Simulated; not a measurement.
Results at the PBE0-D4/def2-TZVP geometry: HOMO–LUMO gap (PBE0/def2-TZVPP) 5.75 eV; LUMO energy (PBE0/def2-TZVPP) -2.16 eV; LUMO energy (PBE/def2-TZVPP) -3.06 eV.

Each molecule was computed in one conformer, which needn't be the lowest.

(1) Which molecule gave them?
A. `[NH2][Ge]([NH2])([Cl])[Cl]`
B. `[Cl][Ge]([Cl])([Cl])[SeH]`
C. `[F][Ge]([F])([Br])[Br]`
D. `[CH3][Ge]([CH3])([SH])[SH]`

Answers

(1) B. The others give `[F][Ge]([F])([Br])[Br]`: 6.99, -2.32, -3.26; `[CH3][Ge]([CH3])([SH])[SH]`: 7.03, -0.01, -0.94; `[NH2][Ge]([NH2])([Cl])[Cl]`: 7.75, -0.42, -1.43.

Wall times of runs on species here: PBE0-D4/def2-TZVP vibrational analysis (3 runs), 2.3 to 3.3 min each. They ran on 4 threads of Arm Neoverse V1 or Arm Neoverse V2. Shared hosts; development build.
